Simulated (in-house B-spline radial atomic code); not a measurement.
The outermost shell (largest non-relativistic mean radius) with and without relativity; Dirac values are averaged over j. Computed with a radial B-spline atomic code at the basis-set limit: non-relativistic Hartree-Fock and Dirac-Hartree-Fock, averages of the configuration (point nuclei without relativity, finite nuclei with it).

For ions that NIST doesn't list, the configuration is carried over from the isoelectronic series.

| ion | configuration | outermost shell | radius non-relativistic (bohr) | radius Dirac (bohr) | radius change (%) | level non-relativistic (eV) | level Dirac (eV) | spin-orbit splitting (eV) |
| --- | --- | --- | --- | --- | --- | --- | --- | --- |
| Al3+ | [He] 2s2 2p6 | 2s | 0.61938 | 0.6176 | -0.28669 | -167.378 | -167.93 | - |
| Se3+ | [Ar] 3d10 4s2 4p1 | 4p | 1.9121 | 1.9035 | -0.45137 | -41.930 | -42.03 | 0.54887 |
| Rh3+ | [Kr] 4d6 | 4d | 1.352 | 1.3625 | 0.77906 | -47.210 | -46.591 | 0.49129 |
| Sn3+ | [Kr] 4d10 5s1 | 5s | 2.2551 | 2.177 | -3.4654 | -37.954 | -39.426 | - |
| Xe3+ | [Kr] 4d10 5s2 5p3 | 5p | 2.0502 | 2.0259 | -1.1846 | -41.528 | -41.842 | 1.7119 |
| Nd3+ | [Xe] 4f3 | 5p | 1.6865 | 1.6554 | -1.8403 | -53.213 | -54.078 | 3.592 |
| Pb3+ | [Xe] 4f14 5d10 6s1 | 6s | 2.3941 | 2.144 | -10.446 | -36.003 | -40.832 | - |
| Lv3+ | [Rn] 5f14 6d10 7s2 7p1 | 7p | 2.7392 | 2.5235 | -7.8726 | -30.726 | -33.215 | 9.7055 |

Run times: 16 timed runs behind this took 0.02 to 2.2 s of wall time each (median 0.41 s), on one thread (processor not recorded).
